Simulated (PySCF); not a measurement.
# A survey of $^{19}$F NMR shifts

- geometry: GFN2-xTB
- PBE0/pcSseg-1 with gauge-including orbitals
- code: PySCF 2.14
- isolated molecule, one averaged value for each set of equivalent atoms, one conformer, relativity neglected

Shieldings were converted by a linear fit to measured shifts: $^{19}$F (scatter 6.0 ppm rms, 7.0 ppm with the 5 outliers that the fit left out vs CFCl3, solution or neat liquid, with a term for F on sp3 carbon). Occasional misses reach two or three times the rms, and more in compound classes unlike the fitted ones.

Q: Give the $^{19}$F shifts of `F[C@@H]1CS[C@@](F)([SiH3])C1`.

A: 
```tsv
compound	environment	δ (ppm)
[F:1][C@@H:2]1[CH2:3][S:4][C@@:5]([F:6])([SiH3:7])[CH2:8]1	F6: fluorine on an sp3 carbon	-134.4
[F:1][C@@H:2]1[CH2:3][S:4][C@@:5]([F:6])([SiH3:7])[CH2:8]1	F1: fluorine on an sp3 carbon	-181.5
```

Q: Order these by $^{19}$F shift, lowest first.
A. Cc1c(CF)cnn1[SiH3]
B. C=Cc1ncnc(F)n1
C. CC(C)(C)[SiH2]CC(F)(F)F
D. C[SiH2]n1ncc(F)c1C
E. C=C(C)[C@@]1(CF)C[SiH2]1

A: E (-224.4 ppm, fluorine on an sp3 carbon), A (-214.6 ppm, fluorine on an sp3 carbon), D (-182.1 ppm, aryl fluorine), C (-57.9 ppm, fluorine of a CF3 group), B (-44.9 ppm, aryl fluorine).

Run times: 6 timed runs behind this (PBE0/pcSseg-1 NMR shielding; inputs of 13 to 23 atoms) needed 17 to 86 s of wall time each (median 72 s), on one thread of various Arm Neoverse processors. The hosts were shared with other jobs.
